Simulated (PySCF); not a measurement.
These are PySCF 2.14.0 with PBE-D3(BJ)/def2-TZVP // BP86-D3(BJ)/def2-SVP values and carry that method's errors. Gas-phase values, no solvent. One relaxed conformer stands for a flexible species; it need not be the lowest. 

Reference species: [Mo(CO)5(H2S)] (neutral, multiplicity 1).

* **HOMO**: -5.79 eV
* **LUMO**: -2.98 eV
* **HOMO–LUMO gap**: 2.81 eV

After one change: the HOMO increases by 0.25 eV; the LUMO rises by 0.05 eV; the HOMO–LUMO gap decreases by 0.20 eV.

Task: What was changed between the two runs? The new species is one of these.
A. [Mo(CO)6]
B. [Mo(CO)5(C2H4)]
C. [Mo(CO)5(NH3)]
D. [Mo(CO)5(N2)]

Result: C, [Mo(CO)5(NH3)]
